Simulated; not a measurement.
All-electron atom: Re II in [Xe] 4f14 5d5 6s1.

All-electron calculation, Dirac Kohn-Sham, HCTH/407, spin-unpolarised, spherical densities, point nucleus; open shells fill j = l - 1/2 first. Program: a radial shooting solver on a logarithmic mesh with Libxc functionals.

Energy parts (eV):
| part | energy |
|---|---|
| total | -455171.62 |
| kinetic | 514785.53 |
| electron-nucleus | -1138222.24 |
| Hartree | 177595.02 |
| exchange-correlation | -9329.92 |

Orbitals (lengths in bohr, moments of r in powers of bohr; <r^-3> diverges for s and p1/2; r(90%) holds 90 % of the orbital's charge):
orbital  occ.  eigenvalue (eV)      <r>       <r^4>  <r^-3>  r(90%)
1s1/2       2        -71553.30  0.01804   5.462e-07       -  0.0329
2s1/2       2        -12413.86  0.07558  0.00008121       -   0.118
2p1/2       2        -11881.26  0.06246  0.00004877       -   0.104
2p3/2       4        -10441.58  0.07053  0.00007188   17110   0.114
3s1/2       2        -2881.443   0.1969    0.002989       -   0.290
3p1/2       2        -2643.494   0.1869    0.002630       -   0.281
3p3/2       4        -2330.564   0.2018    0.003504    3894   0.302
3d3/2       4        -1930.928   0.1763    0.002363   675.8   0.275
3d5/2       6        -1862.871   0.1809    0.002579   571.9   0.280
4s1/2       2        -607.9055   0.4402     0.06961       -   0.632
4p1/2       2        -508.5191   0.4446     0.07564       -   0.647
4p3/2       4        -435.3637   0.4780      0.1007   911.1   0.695
4d3/2       4        -272.0907   0.4926      0.1273   139.3   0.738
4d5/2       6        -258.5414   0.5039      0.1393   115.4   0.755
4f5/2       6         -52.4749   0.5732      0.3788   21.78   0.942
4f7/2       8         -49.9342   0.5819      0.4059   20.74   0.957
5s1/2       2         -93.0579    1.035       2.133       -    1.49
5p1/2       2         -62.9518    1.135       3.258       -    1.65
5p3/2       4         -51.9029    1.237       4.639   134.8    1.81
5d3/2       4         -13.5060    1.803       28.88   10.08    2.83
5d5/2       1         -12.5616    1.874       34.15   8.022    2.95
6s1/2       1         -12.5595    2.895       139.5       -    4.27
6p1/2       0          -7.6047    3.667       361.2       -    5.42
6p3/2       0          -6.7992    3.981       486.5   9.799    5.82

The highest occupied level is 6s1/2 at -12.560 eV. Summed over all electrons, <r^2> = 52.88 bohr^2, which gives a Langevin (diamagnetic) susceptibility term of -41.9 x 10^-6 cm^3/mol.

The run behind this took 0.23 s of wall time on one thread (processor not recorded).
